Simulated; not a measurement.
Yb3+, 67 electrons, occupied as [Kr] 4d10 4f13 5p6 5d2 (not the ground configuration).

Calculated with a radial shooting solver on a logarithmic mesh with Libxc functionals: scalar-relativistic Kohn-Sham, PBEsol, spin-polarised, spherical densities, finite nucleus; open shells are filled with parallel spins first (spin-orbit coupling, left out, can overturn this in heavy ions); Fermi nuclear charge, rms radius 5.3108 fm.

Energy parts (eV):
| part | energy |
|---|---|
| total | -382253.94 |
| kinetic | 416416.33 |
| electron-nucleus | -938259.15 |
| Hartree | 147395.52 |
| exchange-correlation | -7806.64 |

Orbitals (lengths in bohr, moments of r in powers of bohr; <r^-3> diverges for s and p1/2; r(max) is where P^2 peaks; r(90%) holds 90 % of the orbital's charge):
orbital  occ.  eigenvalue (eV)  r(90%)  <r^-3>   r(max)       <r^4>
1s up       1        -61246.86  0.0357       -  0.01238   7.564e-07
1s down     1        -61246.87  0.0357       -  0.01238   7.564e-07
2s up       1        -10413.03   0.129       -  0.07061   0.0001163
2s down     1        -10412.92   0.129       -  0.07061   0.0001163
2p up       3        -9185.293   0.121   15970  0.05756  0.00008923
2p down     3        -9185.208   0.121   15970  0.05756  0.00008922
3s up       1        -2380.117   0.318       -   0.1995    0.004351
3s down     1        -2379.614   0.318       -   0.1995    0.004349
3p up       3        -2009.890   0.324    3481   0.1966    0.004618
3p down     3        -2009.383   0.323    3483   0.1966    0.004615
3d up       5        -1558.362   0.305   457.7   0.1603    0.003600
3d down     5        -1557.938   0.305   457.9   0.1602    0.003597
4s up       1        -502.7290   0.701       -   0.4552      0.1051
4s down     1        -501.7068   0.701       -   0.4552      0.1051
4p up       3        -381.0929   0.754   791.9   0.4763      0.1395
4p down     3        -380.0927   0.754   791.5   0.4764      0.1395
4d up       5        -220.8059   0.840   87.83   0.4908      0.2137
4d down     5        -219.8058   0.839   87.77   0.4909      0.2135
4f up       7         -44.7106    1.21   13.27   0.4801       1.094
4f down     6         -43.5973    1.20   13.33   0.4801       1.060
5s up       0         -93.1144    1.68       -    1.054       3.461
5s down     0         -91.6995    1.67       -    1.053       3.411
5p up       3         -63.5826    1.97   111.3    1.195       6.533
5p down     3         -61.9497    1.97   113.0    1.191       6.436
5d up       2         -29.4144    2.86   6.780    1.588       28.39
5d down     0         -27.5432    2.89   6.821    1.578       29.41
6p up       0         -19.7506    4.73   19.32    3.052       215.1

The highest occupied level is 5d up at -29.414 eV. The configuration is held as typed, so some empty levels lie below it. The density falls to 0.001 e/bohr^3 at r = 3.46 bohr. The electron density at the nucleus is 1.083e+06 e/bohr^3 (large components only).

The calculation behind this took 0.32 s of wall time on one thread (processor not recorded).
